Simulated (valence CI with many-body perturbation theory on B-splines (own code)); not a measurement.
**Level structure of Db64+**

Computed by valence CI with perturbative core correlation (CI+MBPT): five valence electrons over a frozen Dirac-Fock core [Kr], radial functions for each j: 7 s, 7 p, 8 d, 6 f, 4 g, 1 h, with the one-electron correlation potential Σ1, the two-electron term Σ2, the three-electron term Σ3, Breit, model QED; selected CI, second order for the rest, scaled by the run's own slope (own B-spline code, finite nucleus).

The last digits are not significant, and no measured levels were compared; by estimate large intervals hold to a few tenths of a per cent, small ones and those within an open d or f shell to about a per cent. Excitations out of the core, of the other parity, are not computed and may begin above about 229 eV (a cautious bound); beyond it only levels of the ground parity were kept, without lifetimes.

Levels 1 to 37 of 37, with energies above the lowest level, (4d3/2^4 4d5/2) J=5/2. "Leading %" is the weight of the configuration and term that name the level; weights of strongly mixed levels are sums over their largest components and can fall short. In the jj column 3d3/2^4 stands for four electrons in 3d with j = 3/2.

```
No.  Configuration  Term     J  E (eV)  Leading %      g               Leading jj
  1            4d⁵    ²D   5/2    0.00         28  1.218     4d3/2^4 4d5/2 (99 %)
  2            4d⁵    ⁶S   5/2  104.51         28  1.312   4d3/2^3 4d5/2^2 (99 %)
  3            4d⁵    ⁴G   7/2  111.59         28  1.169  4d3/2^3 4d5/2^2 (100 %)
  4            4d⁵    ⁴D   3/2  112.84         37  1.104  4d3/2^3 4d5/2^2 (100 %)
  5            4d⁵    ²H  11/2  112.96         48  1.087  4d3/2^3 4d5/2^2 (100 %)
  6            4d⁵    ²G   9/2  116.36         38  1.125   4d3/2^3 4d5/2^2 (99 %)
  7            4d⁵    ²D   5/2  118.95         42  1.117   4d3/2^3 4d5/2^2 (99 %)
  8            4d⁵    ²F   7/2  121.37         40  1.052   4d3/2^3 4d5/2^2 (99 %)
  9            4d⁵    ²S   1/2  122.22         38  1.684   4d3/2^3 4d5/2^2 (98 %)
 10            4d⁵    ²D   3/2  133.77         68  0.812   4d3/2^3 4d5/2^2 (98 %)
 11            4d⁵    ⁶S   5/2  215.15         40  1.346   4d3/2^2 4d5/2^3 (99 %)
 12            4d⁵    ⁴D   7/2  221.16         52  1.207  4d3/2^2 4d5/2^3 (100 %)
 13            4d⁵    ⁴G  11/2  221.87         52  1.093  4d3/2^2 4d5/2^3 (100 %)
 14            4d⁵    ⁴G   9/2  222.88         66  1.141   4d3/2^2 4d5/2^3 (99 %)
 15            4d⁵    ²I  13/2  225.56        100  1.066  4d3/2^2 4d5/2^3 (100 %)
 16            4d⁵    ⁴D   1/2  225.75         79  0.399   4d3/2^2 4d5/2^3 (99 %)
 17            4d⁵    ⁴P   3/2  226.96         54  1.154   4d3/2^2 4d5/2^3 (99 %)
 18            4d⁵    ²F   5/2  227.39         42  1.018   4d3/2^2 4d5/2^3 (99 %)
 19            4d⁵    ²H   9/2  231.20         52  1.100  4d3/2^2 4d5/2^3 (100 %)
 20            4d⁵    ²G   7/2  232.56         61  0.981  4d3/2^2 4d5/2^3 (100 %)
 21            4d⁵    ²D   3/2  233.49         80  0.866   4d3/2^2 4d5/2^3 (98 %)
 22            4d⁵    ⁴F   5/2  233.58         66  1.051   4d3/2^2 4d5/2^3 (99 %)
 23            4d⁵    ⁴P   1/2  237.69         52  1.731   4d3/2^2 4d5/2^3 (98 %)
 24            4d⁵    ²G   7/2  238.18         49  1.025   4d3/2^2 4d5/2^3 (99 %)
 25            4d⁵    ²G   9/2  243.65         82  1.101   4d3/2^2 4d5/2^3 (99 %)
 26            4d⁵    ²P   3/2  252.49         74  1.176   4d3/2^2 4d5/2^3 (99 %)
 27            4d⁵    ²D   5/2  255.79         83  1.174   4d3/2^2 4d5/2^3 (99 %)
 28            4d⁵    ⁴P   5/2  333.42         32  1.269     4d3/2 4d5/2^4 (99 %)
 29            4d⁵    ²F   7/2  339.77         28  1.177    4d3/2 4d5/2^4 (100 %)
 30            4d⁵    ²H  11/2  341.19         52  1.075    4d3/2 4d5/2^4 (100 %)
 31            4d⁵    ⁴D   3/2  341.30         33  1.038     4d3/2 4d5/2^4 (99 %)
 32            4d⁵    ²G   9/2  345.00         46  1.117     4d3/2 4d5/2^4 (99 %)
 33            4d⁵    ²D   5/2  347.81         53  1.108     4d3/2 4d5/2^4 (99 %)
 34            4d⁵    ²G   7/2  349.96         46  1.029     4d3/2 4d5/2^4 (99 %)
 35            4d⁵    ²S   1/2  352.92         40  1.482     4d3/2 4d5/2^4 (98 %)
 36            4d⁵    ²D   3/2  363.94         72  0.840     4d3/2 4d5/2^4 (99 %)
 37            4d⁵    ²D   5/2  457.03         33  1.170           4d5/2^5 (99 %)
```

The ionisation energy to 4d⁴ ³P0 of the next ion comes out as 4413 eV (NIST: 4411 ± 24 eV (theoretical)). All 37 levels together are meant to be complete up to 229.06 eV.

Cost: the run behind this took 3.6 min of wall time on one thread of Intel Xeon at 2.3 GHz. The host was shared with other jobs, which can slow a run.
